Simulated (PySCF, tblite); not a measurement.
The geometries are computed with GFN2-xTB (gas phase). One conformer each, none proved a minimum here. Atom numbers follow the mapped SMILES.

Problem. Rank these C–O bonds from shortest to longest.
A. C3–O4 in `[F:1][CH2:2][C@@H:3]1[O:4][C@H:5]([CH2:6][F:7])[CH:8]=[CH:9][SiH2:10]1` with F1–C2–C3–O4 166°, O4–C5–C6–F7 169°, C2–C3–O4–C5 167°, C3–O4–C5–C6 -175°, O4–C5–C8–C9 -21°, C8–C9–Si10–C3 -7°
B. C1–O2 in `[CH3:1][O:2][Si@@H:3]([CH3:4])[SH:5]` with C1–O2–Si3–C4 60°, O2–Si3–S5–H 18°
C. C6–O7 in `[CH3:1][N:2]1[CH2:3][CH2:4][CH2:5][C:6]1=[O:7]` with C1–N2–C3–C4 168°, N2–C3–C4–C5 25°, C3–C4–C5–C6 -24°, C4–C5–C6–O7 -166°
D. O1–C2 in `[O:1]=[C:2]([F:3])[C:4]1([C:5]([F:6])([F:7])[F:8])[CH2:9][CH2:10][CH2:11][CH2:12]1` with O1–C2–C4–C5 0°, C2–C4–C9–C10 111°, C4–C9–C10–C11 32°, C9–C10–C11–C12 -43°, C10–C11–C12–C4 36°

Solution. D (1.176 Å), C (1.210 Å), B (1.397 Å), A (1.431 Å).

- 1.176 Å: drawn double, carbonyl oxygen to acyl halide carbon
- 1.210 Å: drawn double, amide carbonyl carbon to amide oxygen
- 1.397 Å: drawn single, methoxy carbon to silyl ether oxygen
- 1.431 Å: drawn single, sp3 carbon bound to oxygen to cyclic ether oxygen, in a 6-membered ring

Timing: 4 timed runs behind this (inputs of 13 to 20 atoms) took 0.39 to 21 s of wall time each, on one thread of various AMD EPYC and Arm Neoverse processors (where recorded). Some hosts were shared with other jobs, which can slow a run.
